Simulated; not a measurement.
Cl₂F₂H₂OSi₂, SMILES `F[Si](F)(Cl)O[SiH2]Cl`. Charge 0, multiplicity 1.

Cartesian coordinates in Å:
```
F -1.712 -1.276 -1.789
Si -0.754 -1.219 -0.545
F -1.499 -1.900 0.658
Cl 0.924 -2.253 -0.951
O -0.445 0.314 -0.208
Si 0.587 1.406 0.437
Cl 1.426 0.637 2.132
H 1.668 1.686 -0.527
H -0.195 2.604 0.793
```

(1) List the harmonic frequencies (cm⁻¹, unscaled) at PBE0-D4/def2-TZVP. (An estimate is asked.)

(2) Is this a minimum?

(3) Give the ideal-gas thermochemistry at 298.15 K and 1 bar (rigid rotor, harmonic oscillator; point group C1, symmetry number 1).

(4) And at 400, 500, 600, 800 and 1000 K?

Answers

(1) Computed: 15, 26, 45, 182, 222, 250, 304, 345, 376, 524, 562, 634, 705, 739, 898, 925, 966, 998, 1165, 2273, 2288.

(2) Yes, all 21 modes are real.

(3) Zero-point energy 86.4 kJ/mol; H(298) − E = 112.8 kJ/mol; entropy 427.9 J/(mol·K), of which translation 173.8, rotation 126.4, vibration 127.6; G(298) − E = -14.7 kJ/mol. Modes under 100 cm⁻¹ are hindered rotations or soft bends, so the harmonic entropy is rough.

(4) 
```csv
T (K),H − E (kJ/mol),S (J/mol/K),G − E (kJ/mol)
400,127.0,468.6,-60.4
500,142.4,503.0,-109.1
600,158.9,533.0,-160.9
800,194.1,583.5,-272.7
1000,231.1,624.8,-393.7
```

Wall times of runs on this molecule (9 atoms): PBE0-D4/def2-TZVP vibrational analysis, 37 s; PBE0-D4/def2-TZVP relaxation, 67 s. They ran on one NVIDIA H100 GPU, with 3 threads (processor not recorded). Some GPUs were shared with other jobs. The program was a development build.
